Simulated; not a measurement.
A nudged elastic band was laid between two geometries of H₂OSb (4 atoms, charge -1, multiplicity 1).

All numbers below come from an electronic-structure code, RKS PBE0-D4/def2-TZVP.

```
movable images  : 7
climbing image  : yes
spring          : 5.0 eV/Å²
optimiser       : quadratic models (default)
start path      : through a guess of the saddle point
force threshold : 0.03 eV/Å
iteration limit : 60
end points      : relaxed
```

Initial state:

```xyz
4
Properties=species:S:1:pos:R:3
O -1.704 -0.271 -0.104
Sb 0.089 -0.239 -0.607
H 0.958 -0.868 0.819
H 0.658 1.377 -0.108
```

Final state:

```xyz
4
Properties=species:S:1:pos:R:3
O -1.581 -0.437 -0.547
Sb -0.242 0.206 0.577
H 1.061 -1.007 0.448
H 0.761 1.238 -0.479
```

Question: What changes between the two ends?

Answer: No bond is made or broken. The height of Sb2 over the plane of its neighbours goes from -0.87 to 0.87 Å. The two ends are copies of one structure, up to a mirror image or an exchange of like atoms.

Question: What energy profile does the band end with?

Answer: The forces met the threshold. The highest image is number 4 of 0 to 8, 2.32 eV above the ends, which have the same energy within 2 meV. A vibrational analysis at the climbing image gives one clearly imaginary mode, 1275i cm⁻¹: a first-order saddle point. Limits of this set-up: an anion without diffuse functions, the dipole of an ion depends on the origin.

| image | path coordinate (Å) | energy (eV) | height of Sb2 over the plane of its neighbours (Å) |
| --- | --- | --- | --- |
| 0 | 0.00 | 0.00 | -0.87 |
| 1 | 0.37 | 0.22 | -0.82 |
| 2 | 0.74 | 0.81 | -0.69 |
| 3 | 1.12 | 1.62 | -0.43 |
| 4 | 1.49 | 2.32 | 0.00 |
| 5 | 1.86 | 1.61 | 0.43 |
| 6 | 2.23 | 0.81 | 0.69 |
| 7 | 2.61 | 0.22 | 0.82 |
| 8 | 2.98 | 0.00 | 0.87 |

Question: What is the geometry of the highest image?

Answer: 
```xyz
4
Properties=species:S:1:pos:R:3
O -1.933 0.181 -0.625
Sb -0.294 -0.490 0.042
H 1.782 -0.771 0.735
H 0.444 1.080 -0.152
```

Question: What are the harmonic wavenumbers there?

Answer: 1275i, 447, 657, 852, 939, 1775 cm⁻¹.

The run took 2.1 min on 1 CPU thread of a shared host.
